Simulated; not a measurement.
Results of a calculation; reference values are marked as such.
Species: Ho I. Configuration: [Xe] 4f11 6s1 7s1 (not the ground configuration). Level of theory: scalar-relativistic Kohn-Sham, r2SCAN, spin-polarised, spherical densities, finite nucleus; open shells are filled with parallel spins first (spin-orbit coupling, left out, can overturn this in heavy ions); meta-GGA in the generalised Kohn-Sham scheme; Fermi nuclear charge, rms radius 5.2022 fm (a radial shooting solver on a logarithmic mesh with Libxc functionals).

Radial electron density D(r) = 4 pi r^2 rho(r):

r (bohr)  D(r) (e/bohr)  spin D(r)
0.001729          11.77   0.000633
0.002419          19.28    0.00102
0.003413          30.73    0.00159
0.004776          45.96    0.00229
0.006683          63.96    0.00297
0.009352          80.70    0.00326
0.01309           89.73    0.00266
0.01831           87.05    0.00114
0.02562           79.96   0.000156
0.03586           86.79    0.00231
0.05058           111.3    0.00615
0.07078           118.4    0.00333
0.09904           95.90     0.0120
0.1386            96.22      0.138
0.1939            105.2      0.592
0.2714            64.33       1.66
0.3798            49.61       3.23
0.5314            56.04       3.92
0.7496            30.73       3.07
1.049             15.26       1.72
1.468             8.904      0.540
2.054             3.170      0.203
2.874            0.8464      0.374
4.022            0.3330      0.295
5.628            0.1063      0.104
7.876            0.1375      0.137
11.11            0.1174      0.117
15.55           0.02182     0.0218
21.75         0.0006826   0.000683

D(r) has 5 maxima, at r = 0.0143, 0.0638, 0.178, 0.487, 9.02 bohr, and minima at 0.0273, 0.116, 0.345, 6.15 bohr, inside which lie 1.93, 11.09, 29.49, 66.03 electrons.

The calculation behind this took 0.55 s of wall time on one thread (processor not recorded).
